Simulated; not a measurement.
C2H3BN, SMILES `C[B-]C#N` (lower triplet) (charge -1, multiplicity 3). This triplet lies 0.10 eV below the relaxed singlet at the level B3LYP/aug-cc-pVTZ // B3LYP-D3(BJ)/def2-TZVPD.

Method: PBE0/aug-cc-pVTZ // B3LYP-D3(BJ)/def2-TZVPD run with an electronic-structure code.

Input:
```yaml
crystal:
  periodic: [false, false, false]
  atoms:
    - { symbol: C, position_ang: [-1.009779, 0.028608, -0.027217] }
    - { symbol: B, position_ang: [0.431951, -0.586835, -0.238236] }
    - { symbol: C, position_ang: [1.810983, -0.157862, 0.00274] }
    - { symbol: N, position_ang: [2.949184, 0.129736, 0.172303] }
    - { symbol: H, position_ang: [-1.153859, 0.969068, -0.583771] }
    - { symbol: H, position_ang: [-1.808839, -0.644472, -0.355205] }
    - { symbol: H, position_ang: [-1.219642, 0.261755, 1.029387] }
basis:
  gaussian: { orbitals: aug-cc-pVTZ }
hamiltonian:
  xc: pbe0
total_charge: -1
magnetization:
  spin_polarized: true
  initial_magnetization: 2
```

Output:

```
Functional definition: PBE0
1026 factors; their error is unknown
mean field evaluation 1: about -4279.6642 eV, gradient 2.9e1 eV
mean field evaluation 2: about -4272.3543 eV, gradient 4.2e1 eV
mean field evaluation 4: about -4283.8615 eV, gradient 4.2e0 eV
mean field evaluation 8: about -4284.0091 eV, gradient 1.1e-1 eV
mean field evaluation 16: about -4283.9896 eV, gradient 3.7e-3 eV
mean field -4283.98956861 eV, -157.4337128539 hartree, gradient 4.6e-5 eV, S^2 2.023066; 1 other end points of the search recorded, 0 dependent functions left out
reference -4283.98962935 eV, -157.4337150863 hartree; 15, 13 occupied and 238, 240 virtual orbitals, 1026 factors
Total energy: -4283.98962935 eV, -157.4337150863 hartree
```
